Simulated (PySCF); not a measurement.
## NMR parameters of InH2F

InH2F, FH2In, point group C2v.

Geometry:
| atom | x (Å) | y (Å) | z (Å) |
| --- | --- | --- | --- |
| In1 | 0.064 | 0.171 | -0.002 |
| H2 | 1.778 | 0.177 | 0.008 |
| H3 | -1.206 | 1.322 | -0.025 |
| F4 | -0.636 | -1.671 | 0.018 |

GIAO calculations in PySCF 2.14 on the PBE0-D3(BJ)/def2-SVP structure: isolated species, scalar relativity only through the core potential, equivalent atoms averaged; basis pcSseg-1 (def2-TZVP on In).

Problem. Give the isotropic shieldings (ppm) with KT2, PBE0.

Solution. 
```json
{"atoms": "F4", "environment": "fluorine bonded to In", "KT2": "226.2", "PBE0": "289.8"}
{"atoms": "H2/H3", "environment": "hydrogen on a In bonded to F", "KT2": "24.79", "PBE0": "25.21"}
{"atoms": "HOMO–LUMO gap (eV)", "environment": "–", "KT2": "4.73", "PBE0": "6.87"}
```

Problem. And the chemical shifts, against references computed in the same way?

Solution. 
```csv
atoms,"nucleus, reference",KT2,PBE0
F4,"19F, CFCl3",-87.6,-112.5
H2/H3,"1H, TMS",6.39,6.05
```

Problem. Which part of the shielding of F4 depends on the functional?

Solution. Diamagnetic: KT2 475, PBE0 474 ppm; paramagnetic: KT2 -249, PBE0 -184 ppm. The diamagnetic part, set mainly by inner electrons, hardly moves; the paramagnetic part goes with low-lying magnetically allowed excitations and carries the spread.

In is described by an effective core potential, so it has no shielding of its own here; spin–orbit effects on the atoms bonded to it, which can be large, are absent, and the values of these neighbours are rough. Unscaled 19F shifts against computed CFCl3 carry errors that often reach 10 to 50 ppm.

Wall time of the runs with 4 atoms in the input: PBE0/pcSseg-1 In:def2-TZVP NMR shielding, 2.3 s; KT2/pcSseg-1 In:def2-TZVP NMR shielding, 3.3 s. They ran on one thread (processor not recorded). Each time covers all that its run computed.
